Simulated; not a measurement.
Mulliken charges of CH$_{6}$GeOSi (`[CH3][Ge][O][SiH3]`) from r2SCAN/def2-TZVPP (PBE0-D4/def2-TZVP geometry).

```tsv
atom	x (Å)	y (Å)	z (Å)	charge (e)
C1	0.455	1.819	-1.275	-0.320
Ge2	0.446	1.220	0.615	0.378
O3	-0.110	-0.449	0.234	-0.487
Si4	-0.437	-1.779	1.134	0.455
H5	1.143	1.186	-1.844	0.081
H6	0.752	2.864	-1.383	0.071
H7	-0.543	1.677	-1.701	0.082
H8	0.437	-2.900	0.699	-0.089
H9	-0.201	-1.519	2.582	-0.082
H10	-1.858	-2.171	0.942	-0.089
```

**Question.** By hand: the dipole of these point charges (1 e Å = 4.8032 D).

**Answer.** Σ q r = (0.122, 0.301, 0.298) e Å, of length 0.441 e Å = 2.12 D.

**Question.** How does the dipole of the full density compare? (Best estimate.)

**Answer.** Computed: (0.055, 0.201, -0.081) e Å, 1.07 D; the point charges give 1.98 times that, at 64° from its direction.

Point charges leave out the atoms' own dipoles, such as those of lone pairs, and Mulliken's split depends on the basis, so the two needn't agree.

Wall-clock times of runs on this molecule (10 atoms): PBE0-D4/def2-TZVPP single point, 6.5 s; PBE0-D4/def2-TZVP relaxation, 70 s; PBE0-D4/def2-TZVP vibrational analysis, 7.9 min. They ran on 2 threads (processor not recorded). The program was a development build.
